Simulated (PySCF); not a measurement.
## GeAt⁺ at RHF

Computed with RHF; basis Ge def2-SVP, At def2-SVP with ECP60; scalar-relativistic core potentials; PySCF 2.14.

```json
{"state": "¹Σ⁺ (singlet), closed shell", "bond length": "2.497 Å", "harmonic wavenumber": "274 cm⁻¹", "force constant": "2.41 mdyn/Å", "rotational constant Be": "0.04945 cm⁻¹", "anharmonicity ωexe": "0.455 cm⁻¹", "vibration–rotation constant αe": "0.000115 cm⁻¹", "HOMO–LUMO gap": "9.67 eV", "bond order (Mayer)": "1.68", "dipole moment (positive dipole points towards At; it is taken about the centre of mass and depends on that origin)": "-5.13 D"}
```

These are scalar-relativistic numbers at best; spin–orbit coupling would shift them, the dissociation energy most. Hartree–Fock leaves out correlation, which carries a large part of most bond energies and some tenths to 1 eV of ionisation energies.
